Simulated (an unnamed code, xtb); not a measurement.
One start, two levels: [Cl5Si2]+ (intended: bonds 5 Cl–Si, 1 Si–Si), flat 2D drawing taken as the geometry.

```xyz
7

Cl    -1.5732    -1.3128     1.9523
Si     0.0620    -0.8636     0.7927
Cl     1.8056    -1.9258     1.0204
Si    -0.0465     0.6477    -0.5945
Cl    -0.1549     2.1591    -1.9818
Cl     1.9044     0.2937    -1.1326
Cl    -1.9973     1.0016    -0.0564
```
Charge +1, spin multiplicity 1.

With GFN2-xTB in xtb the first stationary point (very flat minimum (lowest mode 2 cm⁻¹; its symmetry is not resolved)) lies 72.4 kcal/mol below the start; the intended bonds are there; point group Cs.

Task: What does PBE0/def2-TZVP, restricted as run in the unnamed code give from the same start?

Result: The same connectivity: the first stationary point (saddle of order 1 or more (122i, 24i cm⁻¹; values under 40i may be noise); C2v, probably held by the symmetry of the start) lies 34.8 kcal/mol below the start; after following the imaginary mode down by a further 51.0 kcal/mol, the intended bonds are there; point group Cs.
Bond lengths (Å): Cl1–Si2 1.972, Si2–Cl3 1.972, Si2–Si4 2.390, Si4–Cl5 2.004, Si4–Cl6 1.996, Si4–Cl7 1.996; angles (°): Cl1–Si2–Cl3 115.4, Cl1–Si2–Si4 122.2, Cl3–Si2–Si4 122.2, Si2–Si4–Cl5 101.6, Si2–Si4–Cl6 105.4, Si2–Si4–Cl7 105.4, Cl5–Si4–Cl6 114.1, Cl5–Si4–Cl7 114.1, Cl6–Si4–Cl7 114.5. GFN2-xTB: The run left the plane of its flat start without a push: numerical noise or an electronic solution of lower symmetry broke it. Bonds are judged by distance (1.2 times the sum of covalent radii, 1.32 for bridging hydrogen, 1.5 where pieces are held stiffly; atoms across a flat four-ring of two O, N, S or halogen bridges, and doubly bridged s-block atoms, are not joined).
